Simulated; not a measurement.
The curium ion Cm+, 95 electrons, occupied as [Rn] 5f7 7s2.

Calculated with a radial shooting solver on a logarithmic mesh with Libxc functionals: Dirac Kohn-Sham, BLYP, spin-unpolarised, spherical densities, finite nucleus; open shells are shared between the two j in proportion to 2j + 1; Fermi nuclear charge, rms radius 5.8153 fm.

Energy parts (hartree):
| part | energy |
|---|---|
| total | -31340.5293 |
| kinetic | 39263.3601 |
| electron-nucleus | -81664.5277 |
| Hartree | 11579.8801 |
| exchange-correlation | -519.2417 |

Orbitals (lengths in bohr, moments of r in powers of bohr; r(max) is where P^2 peaks):
orbital  occ.  eigenvalue (hartree)    r(max)   <1/r>       <r^4>  small-component weight
1s1/2       2             -4717.859  0.007511   132.4   1.560e-07                1.41e-01
2s1/2       2             -896.0356   0.04546   33.81  0.00002069                3.35e-02
2p1/2       2             -866.4670   0.03201   33.83  0.00001164                3.37e-02
2p3/2       4             -692.2704   0.04148   23.95  0.00002368                2.79e-02
3s1/2       2             -229.5751    0.1286   12.25   0.0007343                1.16e-02
3p1/2       2             -215.8337    0.1186   12.17   0.0006162                1.15e-02
3p3/2       4             -175.2504    0.1373   9.547    0.001032                9.85e-03
3d3/2       4             -153.3777    0.1052   9.451   0.0006459                9.74e-03
3d5/2       6             -145.3465    0.1101   8.947   0.0007467                9.33e-03
4s1/2       2             -60.22647    0.2855   5.256     0.01458                4.27e-03
4p1/2       2             -53.90047    0.2809   5.150     0.01465                4.17e-03
4p3/2       4             -43.09245    0.3167   4.251     0.02327                3.52e-03
4d3/2       4             -33.00695    0.3038   4.075     0.02380                3.30e-03
4d5/2       6             -31.04847    0.3138   3.898     0.02696                3.15e-03
4f5/2       6             -17.76736    0.2642   3.647     0.02668                2.81e-03
4f7/2       8             -17.23858    0.2685   3.580     0.02832                2.75e-03
5s1/2       2             -13.93157    0.5865   2.365      0.2487                1.43e-03
5p1/2       2             -11.38470    0.6004   2.255      0.2920                1.33e-03
5p3/2       4              -8.68936    0.6730   1.915      0.4688                1.10e-03
5d3/2       4              -4.94179    0.7190   1.696      0.7535                8.94e-04
5d5/2       6              -4.53918    0.7422   1.627      0.8668                8.42e-04
5f5/2       3              -0.54866    0.9104   1.109       6.858                4.23e-04
5f7/2       4              -0.49705    0.9287   1.077       8.028                4.02e-04
6s1/2       2              -2.32112     1.235  0.9966       5.897                3.52e-04
6p1/2       2              -1.56463     1.339  0.8857       9.457                2.83e-04
6p3/2       4              -1.12447     1.540  0.7399       17.78                2.08e-04
7s1/2       2              -0.38320     3.072  0.3610       272.6                5.11e-05

The highest occupied level is 7s1/2 at -10.428 eV. The electron density at the nucleus is 8.674e+06 e/bohr^3.

Run time: the calculation behind this took 0.27 s of wall time on one thread (processor not recorded).
